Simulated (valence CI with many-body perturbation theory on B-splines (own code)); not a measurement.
# Energy levels of Th75+

Computed by configuration interaction combined with many-body perturbation theory (CI+MBPT): five valence electrons over a frozen Dirac-Fock core [Ne], radial functions for each j: 11 s, 11 p, 10 d, 8 f, 5 g, 2 h, with the one-electron correlation potential Σ1 (screened to all orders), the two-electron term Σ2, the three-electron term Σ3, Breit, model QED; selected single and double excitations, second order for the rest, scaled by the run's own slope (own B-spline code, finite nucleus).

The last digits are not significant, and no measured levels were compared; by estimate large intervals hold to a few tenths of a per cent, small ones and those within an open d or f shell to about a per cent. Among the levels kept, up to 3300 cm⁻¹ of a level comes from second order outside the variational space, and about a tenth of that is noise between levels of different J, which matters for small intervals.

Levels 91 to 135 of 174, with energies above the lowest level, (3s^2 3p1/2^2 3p3/2) J=3/2. "Leading %" is the weight of the configuration and term that name the level; weights of strongly mixed levels are sums over their largest components and can fall short. In the jj column 3d3/2^4 stands for four electrons in 3d with j = 3/2. Lifetimes count E1, E2, E3, M1 and M2 decay at the calculated energies, and are blank where another channel may lead or the interval is too uncertain; long ones can be off by a factor of two.

```tsv
No.	Configuration	Term	J	E (eV)	Leading %	Leading jj	Lifetime
91	3s 3p3 3d	2G°	9/2	2374.6	48	3s 3p1/2 3p3/2^2 3d3/2 (98 %)	247 fs
92	3s 3p3 3d	4F°	3/2	2385.2	41	3s 3p1/2 3p3/2^2 3d3/2 (87 %)	93.5 fs
93	3s2 3p2 3d	2P	3/2	2385.7	45	3s^2 3p3/2^2 3d5/2 (97 %)	589 fs
94	3s2 3p2 3d	2D	5/2	2392.1	51	3s^2 3p3/2^2 3d5/2 (97 %)	486 fs
95	3s 3p3 3d	2F°	7/2	2395.5	29	3s 3p1/2 3p3/2^2 3d3/2 (86 %)	87.6 fs
96	3s 3p3 3d	4D°	5/2	2397.7	25	3s 3p1/2 3p3/2^2 3d3/2 (94 %)	68.1 fs
97	3s 3p3 3d	4D°	1/2	2399.7	49	3s 3p1/2 3p3/2^2 3d3/2 (81 %)	88.2 fs
98	3s 3p3 3d	4F°	3/2	2411.0	22	3s 3p1/2 3p3/2^2 3d3/2 (89 %)	48.6 fs
99	3s 3p3 3d	4D°	3/2	2415.0	24	3s 3p1/2 3p3/2^2 3d3/2 (91 %)	47.1 fs
100	3s 3p3 3d	2G°	7/2	2416.3	59	3s 3p1/2 3p3/2^2 3d3/2 (95 %)	49.1 fs
101	3s 3p3 3d	2F°	5/2	2416.6	28	3s 3p1/2 3p3/2^2 3d3/2 (98 %)	58.7 fs
102	3s 3p3 3d	2F°	5/2	2421.3	33	3s 3p1/2 3p3/2^2 3d3/2 (94 %)	50.4 fs
103	3s 3p3 3d	2D°	5/2	2442.5	13	3s 3p1/2 3p3/2^2 3d3/2 (70 %)	43.3 fs
104	3s 3p3 3d	2P°	3/2	2445.2	16	3s 3p1/2 3p3/2^2 3d3/2 (79 %)	51.1 fs
105	3s 3p3 3d	4D°	1/2	2448.6	48	3s 3p1/2 3p3/2^2 3d3/2 (95 %)	38.0 fs
106	3p5	2P°	3/2	2452.1	15	3s 3p1/2 3p3/2^2 3d3/2 (46 %)	31.9 fs
107	3s 3p3 3d	2P°	1/2	2454.7	26	3s 3p1/2 3p3/2^2 3d3/2 (82 %)	29.6 fs
108	3s2 3p 3d2	2G°	7/2	2489.8	31	3s^2 3p3/2 3d3/2^2 (84 %)	32.8 fs
109	3s2 3p 3d2	4F°	5/2	2501.3	20	3s^2 3p3/2 3d3/2^2 (61 %)	24.1 fs
110	3s2 3p 3d2	4D°	1/2	2503.1	44	3s^2 3p3/2 3d3/2^2 (62 %)	24.4 fs
111	3s2 3p 3d2	4D°	3/2	2508.4	17	3s^2 3p3/2 3d3/2^2 (56 %)	23.1 fs
112	3s2 3p 3d2	2P°	3/2	2530.3	24	3s^2 3p3/2 3d3/2^2 (68 %)	22.5 fs
113	3s 3p3 3d	6D°	9/2	2533.9	46	3s 3p1/2 3p3/2^2 3d5/2 (97 %)	353 fs
114	3s 3p3 3d	4D°	7/2	2539.1	46	3s 3p1/2 3p3/2^2 3d5/2 (96 %)	284 fs
115	3s 3p3 3d	4G°	11/2	2564.9	97	3s 3p1/2 3p3/2^2 3d5/2 (97 %)	443 fs
116	3s 3p3 3d	4F°	9/2	2566.7	60	3s 3p1/2 3p3/2^2 3d5/2 (96 %)	354 fs
117	3s 3p3 3d	4D°	1/2	2567.9	39	3s 3p1/2 3p3/2^2 3d5/2 (91 %)	233 fs
118	3s 3p3 3d	4D°	5/2	2583.9	37	3s 3p1/2 3p3/2^2 3d5/2 (94 %)	221 fs
119	3s 3p3 3d	4D°	3/2	2592.0	34	3s 3p1/2 3p3/2^2 3d5/2 (97 %)	172 fs
120	3s 3p3 3d	2S°	1/2	2592.2	44	3s 3p1/2 3p3/2^2 3d5/2 (93 %)	189 fs
121	3s 3p3 3d	2F°	7/2	2594.4	49	3s 3p1/2 3p3/2^2 3d5/2 (86 %)	215 fs
122	3s 3p3 3d	4D°	5/2	2595.4	30	3s 3p1/2 3p3/2^2 3d5/2 (86 %)	161 fs
123	3s 3p3 3d	2P°	3/2	2604.9	45	3s 3p1/2 3p3/2^2 3d5/2 (83 %)	160 fs
124	3s 3p3 3d	4D°	7/2	2606.6	22	3s 3p1/2 3p3/2^2 3d5/2 (78 %)	118 fs
125	3s 3p3 3d	2G°	9/2	2606.8	48	3s 3p1/2 3p3/2^2 3d5/2 (67 %)	135 fs
126	3s 3p3 3d	4D°	5/2	2610.9	28	3s 3p1/2 3p3/2^2 3d5/2 (80 %)	113 fs
127	3s 3p2 3d2	6F	3/2	2616.8	14	3s 3p1/2 3p3/2 3d3/2^2 (68 %)	597 fs
128	3s 3p3 3d	2D°	5/2	2621.4	36	3s 3p1/2 3p3/2^2 3d5/2 (92 %)	208 fs
129	3s 3p3 3d	4D°	7/2	2624.9	37	3s 3p1/2 3p3/2^2 3d5/2 (97 %)	55.9 fs
130	3s 3p3 3d	2F°	7/2	2628.5	33	3s 3p1/2 3p3/2^2 3d5/2 (83 %)	122 fs
131	3s 3p3 3d	2P°	3/2	2628.7	23	3s 3p1/2 3p3/2^2 3d5/2 (81 %)	166 fs
132	3s 3p2 3d2	6F	1/2	2630.8	46	3s 3p1/2 3p3/2 3d3/2^2 (89 %)	374 fs
133	3s 3p3 3d	2D°	5/2	2632.3	34	3s 3p1/2 3p3/2^2 3d5/2 (87 %)	120 fs
134	3s 3p2 3d2	6G	5/2	2634.4	21	3s 3p1/2 3p3/2 3d3/2^2 (82 %)	430 fs
135	3s 3p3 3d	2S°	1/2	2638.0	24	3s 3p1/2 3p3/2^2 3d5/2 (71 %)	132 fs
```

Run time: the calculation behind this took 2.8 min on one thread of Arm Neoverse V1. The host was shared, so the time is rough.
